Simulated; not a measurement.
Reactions of CH5BOSi, SMILES `O=CB[SiH3]`.

Isolated molecules relaxed with PBE0-D4/def2-TZVP; ΔE leaves out vibrations. CCSD(T)/CBS is the MP2 limit (def2-TZVPP, def2-QZVPP) plus CCSD(T) − MP2 in def2-TZVPP, frozen cores. This one scheme is used for every species. DFT in def2-TZVPP. For Ga, Ge outer-core shells are correlated without core-valence functions, which leaves a few kJ/mol of doubt a bond. Scalar relativity is left out up to krypton. One conformer a species, not always the lowest. Close contacts that the SMILES don't draw, and that count in the energies: B···O 1.95 Å in `O=CB[SiH2]F`; H···B 1.28 Å in `B[SiH2]CB[SiH3]`.

```json
{"reaction": "`O=CB[SiH3]` + `C[Si](N)(O)[SiH3]` → `N[Si](O)([SiH3])[SiH3]` + `CBC=O`", "HF/CBS(def2) (kJ/mol)": "-25", "r2SCAN-D4 (kJ/mol)": "-5", "ωB97M-V (kJ/mol)": "-9", "CCSD(T)/CBS(def2) (kJ/mol)": "-9"}
{"reaction": "`O=CB[SiH3]` + `C[O][GaH][CH3]` → `COB[SiH3]` + `[CH3][GaH][CH]=O`", "HF/CBS(def2) (kJ/mol)": "-70", "r2SCAN-D4 (kJ/mol)": "-44", "ωB97M-V (kJ/mol)": "-58", "CCSD(T)/CBS(def2) (kJ/mol)": "-54"}
{"reaction": "`O=CB[SiH3]` + `[CH3][Ge]([NH2])([OH])[F]` → `O=CB[SiH2]F` + `[CH3][GeH]([NH2])[OH]`", "HF/CBS(def2) (kJ/mol)": "-27", "r2SCAN-D4 (kJ/mol)": "-32", "ωB97M-V (kJ/mol)": "-35", "CCSD(T)/CBS(def2) (kJ/mol)": "-37"}
{"reaction": "`O=CB[SiH3]` + `N[SiH3]` → `[SiH3]BN[SiH3]` + `C=O`", "HF/CBS(def2) (kJ/mol)": "-148", "r2SCAN-D4 (kJ/mol)": "-124", "ωB97M-V (kJ/mol)": "-137", "CCSD(T)/CBS(def2) (kJ/mol)": "-137"}
{"reaction": "`O=CB[SiH3]` + `C[SiH2]C(O)O` → `CBC=O` + `OC(O)[SiH2][SiH3]`", "HF/CBS(def2) (kJ/mol)": "-39", "r2SCAN-D4 (kJ/mol)": "-18", "ωB97M-V (kJ/mol)": "-21", "CCSD(T)/CBS(def2) (kJ/mol)": "-21"}
{"reaction": "`O=CB[SiH3]` + `C[SiH2]N` → `C[SiH2]N[SiH3]` + `BC=O`", "HF/CBS(def2) (kJ/mol)": "-83", "r2SCAN-D4 (kJ/mol)": "-58", "ωB97M-V (kJ/mol)": "-68", "CCSD(T)/CBS(def2) (kJ/mol)": "-67"}
{"reaction": "`O=CB[SiH3]` + H₂O → `OB[SiH3]` + `C=O`", "HF/CBS(def2) (kJ/mol)": "-164", "r2SCAN-D4 (kJ/mol)": "-126", "ωB97M-V (kJ/mol)": "-139", "CCSD(T)/CBS(def2) (kJ/mol)": "-133"}
{"reaction": "`O=CB[SiH3]` + `CN[SiH](C)S` → `C[SiH](S)N[SiH3]` + `CBC=O`", "HF/CBS(def2) (kJ/mol)": "-188", "r2SCAN-D4 (kJ/mol)": "-154", "ωB97M-V (kJ/mol)": "-166", "CCSD(T)/CBS(def2) (kJ/mol)": "-163"}
{"reaction": "`O=CB[SiH3]` + `O/C=C/[SiH3]` → `O=CB(O)[SiH3]` + `C=C[SiH3]`", "HF/CBS(def2) (kJ/mol)": "-200", "r2SCAN-D4 (kJ/mol)": "-171", "ωB97M-V (kJ/mol)": "-189", "CCSD(T)/CBS(def2) (kJ/mol)": "-194"}
{"reaction": "`O=CB[SiH3]` + `B[SiH2]C` → `B[SiH2]CB[SiH3]` + `C=O`", "HF/CBS(def2) (kJ/mol)": "24", "r2SCAN-D4 (kJ/mol)": "-80", "ωB97M-V (kJ/mol)": "-77", "CCSD(T)/CBS(def2) (kJ/mol)": "-69"}
```

Largest T1 diagnostic: 0.021, for `BC=O`.

Wall times of runs on species here (3 to 15 atoms): PBE0-D4/def2-TZVPP single point (27 runs), 0.2 to 7 s each on 2 to 4 threads, plus one NVIDIA H100 GPU for 3 of the runs; B97M-V/def2-TZVPP single point (19 runs), 0.55 to 18 s each on 2 to 4 threads; CCSD(T)/def2-QZVPP single point (3 runs), 1.4 to 49 s each on 2 to 4 threads; MP2/def2-QZVPP single point (24 runs), 3.7 to 47 s each on 2 to 4 threads, plus one NVIDIA H100 GPU for 3 of the runs; PBE0-D4/def2-TZVP relaxation (27 runs), 0.8 s to 4.2 min each on 2 to 4 threads, plus one NVIDIA H100 GPU for 3 of the runs; PBE0-D4/def2-TZVP vibrational analysis (19 runs), 0.8 s to 5.1 min each on 2 to 4 threads. They ran on various AMD EPYC, Arm Neoverse and Intel Xeon processors (where recorded). Some hosts and some GPUs were shared, so the times are rough. The program was a development build.
